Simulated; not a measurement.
Species: the polonium ion Po2+. Configuration: [Hg] 6p2 (the NIST ground configuration).

All-electron calculation, Dirac Kohn-Sham, Slater X-alpha with alpha = 0.59, spin-unpolarised, spherical densities, point nucleus; open shells are shared between the two j in proportion to 2j + 1. Program: a radial shooting solver on a logarithmic mesh with Libxc functionals.

Energy parts (eV):
total: -603599.96
kinetic: 709488.28
electron-nucleus: -1533548.23
Hartree: 229732.66
exchange: -9272.67

Orbitals (lengths in bohr, moments of r in powers of bohr; r(90%) holds 90 % of the orbital's charge):
orbital,occ.,eigenvalue (eV),r(90%),<1/r>
1s1/2,2,-92951.55,0.0285,105.3
2s1/2,2,-16758.37,0.102,26.12
2p1/2,2,-16106.41,0.0888,26.05
2p3/2,4,-13658.44,0.101,20.50
3s1/2,2,-4072.873,0.248,9.559
3p1/2,2,-3778.669,0.240,9.466
3p3/2,4,-3229.317,0.263,8.011
3d3/2,4,-2748.852,0.237,7.914
3d5/2,6,-2632.928,0.244,7.596
4s1/2,2,-955.5708,0.532,4.070
4p1/2,2,-827.5236,0.539,3.960
4p3/2,4,-691.1346,0.589,3.452
4d3/2,4,-483.3724,0.609,3.260
4d5/2,6,-457.9859,0.625,3.148
4f5/2,6,-187.7759,0.677,2.825
5s1/2,2,-185.3506,1.15,1.719
4f7/2,8,-181.8667,0.686,2.782
5p1/2,2,-140.2675,1.24,1.598
5p3/2,4,-113.0994,1.37,1.411
5d3/2,4,-49.8900,1.73,1.138
5d5/2,6,-46.4758,1.80,1.095
6s1/2,2,-31.7390,2.88,0.6472
6p1/2,0.666667,-21.6503,3.42,0.5453
6p3/2,1.33333,-18.5774,3.81,0.4831

The highest occupied level is 6p3/2 at -18.577 eV. The density falls to 0.001 e/bohr^3 at r = 4.08 bohr. Summed over all electrons, <r^2> = 53.79 bohr^2, which gives a Langevin (diamagnetic) susceptibility term of -42.6 x 10^-6 cm^3/mol.

Time and hardware: the calculation behind this took 0.16 s (wall time) on one thread (processor not recorded).
